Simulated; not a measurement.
Input and output for Au(CO)(SeMe) (C2H3AuOSe).

```yaml
crystal:
  periodic: [false, false, false]
  atoms:
    - {symbol: Au, position_ang: [0.475295, -1.031033, 1.054075]}
    - {symbol: C, position_ang: [0.443509, -1.163911, 2.985116]}
    - {symbol: O, position_ang: [0.414032, -1.215857, 4.135051]}
    - {symbol: Se, position_ang: [0.540656, -0.906583, -1.345059]}
    - {symbol: C, position_ang: [-0.348069, 0.840835, -1.645992]}
    - {symbol: H, position_ang: [-1.382643, 0.830025, -1.258815]}
    - {symbol: H, position_ang: [-0.370033, 0.984748, -2.742616]}
    - {symbol: H, position_ang: [0.227244, 1.661776, -1.181770]}
basis:
  gaussian: {orbitals: def2-TZVP}
hamiltonian: {xc: {name: wPBEh}}
output: {forces: true}
```

```sh
$ dft run in.yaml --threads 2 --pin off --events-out ev --progress --plain --max-ram 4352MiB
```

It prints (some lines left out):

```
Functional definition: wPBEh
1466 factors; their error is unknown
96 factors; integrals over basis functions are off by at most 1.5e-6 eV
mean field evaluation 1: about -73196.5374 eV, gradient 5.6e1 eV
mean field evaluation 2: about -73183.1303 eV, gradient 9.5e1 eV
mean field evaluation 4: about -73203.0386 eV, gradient 7.6e0 eV
mean field evaluation 8: about -73203.1648 eV, gradient 6.8e-2 eV
mean field evaluation 16: about -73203.6170 eV, gradient 5.8e-4 eV
mean field -73203.61695327 eV, -2690.1833038391 hartree, gradient 6.7e-5 eV, S^2 0.000000; 0 other end points of the search recorded, 0 dependent functions left out
reference -73203.61699575 eV, -2690.1833054002 hartree; 38, 38 occupied and 161, 161 virtual orbitals, 1466 factors
Total energy: -73203.61699575 eV, -2690.1833054002 hartree
Atom 0 at     0.475295    -1.031033     1.054075 Å, force     0.019823    -0.023283    -0.117034 eV/Å
Atom 1 at     0.443509    -1.163911     2.985116 Å, force    -0.071518    -0.088755     2.457870 eV/Å
Atom 2 at     0.414032    -1.215857     4.135051 Å, force     0.069915     0.110120    -2.634883 eV/Å
Atom 3 at     0.540656    -0.906583    -1.345059 Å, force    -0.154629     0.267186     0.276842 eV/Å
Atom 4 at    -0.348069     0.840835    -1.645992 Å, force    -0.149299     0.299070    -0.103843 eV/Å
Atom 5 at    -1.382643     0.830025    -1.258815 Å, force     0.552908    -0.024088    -0.199546 eV/Å
Atom 6 at    -0.370033     0.984748    -2.742616 Å, force     0.016764    -0.083608     0.559668 eV/Å
Atom 7 at     0.227244     1.661776    -1.181770 Å, force    -0.283964    -0.456642    -0.239073 eV/Å
Dipole moment:    -0.131048     0.203140     0.478340 e Å
```

Hardware: 2 threads of Arm Neoverse V1 on a shared host. Wall time 8.5 s, peak host memory 0.59 GiB.

In the def2 sets Au takes a core potential; there is no spin–orbit coupling.
